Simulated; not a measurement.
A set of 12 reactions (ligand exchange), with CCSD(T)/CBS values in kJ/mol:

```tsv
reaction	ΔE
`CB(S)C[SiH3]` + `[OH][GaH][SH]` → `[SiH3][O][GaH][SH]` + `CB(C)S`	-93.6
`C[O][AlH][CH2]F` + H₂Se → `C[O][AlH][SeH]` + `CF`	-149.8
`C[SiH2][CH2][AlH][SH]` + `C#CSS` → `C#CSS[SiH2]C` + `[CH3][AlH][SH]`	-52.6
`O=C(O)C[SiH3]` + `[NH2][Al]([NH2])[OH]` → `[NH2][Al]([NH2])[O][SiH3]` + `CC(=O)O`	-120.3
`C[SiH2]C1=C[SiH2]1` + HBr → `C[SiH2]Br` + `C1=C[SiH2]1`	-77.4
`BCN=C=C` + `C=C[NH][GeH3]` → `B[N]([GeH3])C=C` + `C=C=NC`	-149.4
`[NH2][Al]([Cl])[CH2][SiH3]` + `B1CN1` → `[SiH3]N1BC1` + `[CH3][Al]([NH2])[Cl]`	-62.3
`CB(S)C[SiH3]` + `[OH][Sn][F]` → `[F][Sn][O][SiH3]` + `CB(C)S`	-102.7
`O=C=[N][Al]([F])[F]` + `CCO` → `CC[O][Al]([F])[F]` + `N=C=O`	7.3
`O=C=NB(Cl)Cl` + HI → `ClB(Cl)I` + `N=C=O`	40.7
`CB(S)C[SiH3]` + `OCS` → `OCS[SiH3]` + `CB(C)S`	-52.1
`OC[BH][AlH2]` + `N[SiH2]O[SiH3]` → `[AlH2][NH][SiH2]O[SiH3]` + `BCO`	-141.4
```

Computed with an electronic-structure code on PBE0-D4/def2-TZVP structures; ΔE is electronic, products minus reactants. CBS: MP2 limit from def2 TZ/QZ plus the TZ coupled-cluster correction, frozen cores. This one scheme is used for every species. Functionals use def2-TZVPP. B3LYP here is the variant with VWN-RPA as its local correlation; programs differ in this. def2 core potentials past Kr. For Br, Ga, Ge, I, Se, Sn outer-core shells are correlated without core-valence functions, which leaves a few kJ/mol of doubt a bond. Scalar relativity is left out up to krypton. One conformer a species, not always the lowest. Close contacts that the SMILES don't draw, and that count in the energies: O···B 1.68 Å in `BCO`.

(1) Give the mean, mean absolute and largest difference (level minus CCSD(T)/CBS, kJ/mol) for: r2SCAN-D4, PBE0-D4, ωB97M-V, B2PLYP, PBE, r2SCAN, PBE0, B3LYP, MP2/def2-TZVPP, SCS-MP2/def2-TZVPP, CCSD/def2-TZVPP, CCSD(T)/def2-TZVPP, HF/CBS(def2), CCSD/CBS(def2). (Best estimate.)

The largest T1 diagnostic in the set is 0.018, for `N=C=O` (customary mark 0.02).

CCSD(T)/CBS is a level of theory with its own doubt, and the functionals carry their triple-zeta basis error, so these figures describe this set and don't rank the functionals.

Answers

(1) Computed: 
| level | mean | mean absolute | largest |
| --- | --- | --- | --- |
| r2SCAN-D4 | 0.8 | 2.9 | 7.5 |
| PBE0-D4 | 4.5 | 5.1 | 10.1 |
| ωB97M-V | 2.3 | 3.1 | 9.2 |
| B2PLYP | -1.0 | 4.2 | 9.6 |
| PBE | 5.6 | 7.4 | 12.5 |
| r2SCAN | 0.5 | 2.8 | 8.4 |
| PBE0 | 4.2 | 5.7 | 12.9 |
| B3LYP | 0.8 | 6.9 | 14.6 |
| MP2/def2-TZVPP | -2.4 | 3.2 | -17.6 |
| SCS-MP2/def2-TZVPP | -2.4 | 4.0 | -11.5 |
| CCSD/def2-TZVPP | 1.1 | 3.7 | 10.7 |
| CCSD(T)/def2-TZVPP | 1.0 | 2.5 | 6.8 |
| HF/CBS(def2) | -3.7 | 17.4 | -30.2 |
| CCSD/CBS(def2) | 0.1 | 2.8 | 6.0 |

Wall times of runs on species here (2 to 14 atoms): PBE0-D4/def2-TZVPP single point (43 runs), 0.35 to 9 s each on 2 to 4 threads, plus one NVIDIA H100 GPU for 2 of the runs; B97M-V/def2-TZVPP single point (34 runs), 0.9 to 15 s each on 2 to 4 threads; PBE0-D4/def2-TZVP relaxation (43 runs), 2 s to 2 min each on 2 to 4 threads, plus one NVIDIA H100 GPU for 3 of the runs; PBE0-D4/def2-TZVP vibrational analysis (33 runs), 3.5 s to 3.8 min each on 2 to 4 threads, plus one NVIDIA H100 GPU for one of the runs. They ran on various AMD EPYC, Arm Neoverse and Intel Xeon processors (where recorded). Some hosts and some GPUs were shared, so the times are rough. The program was a development build.
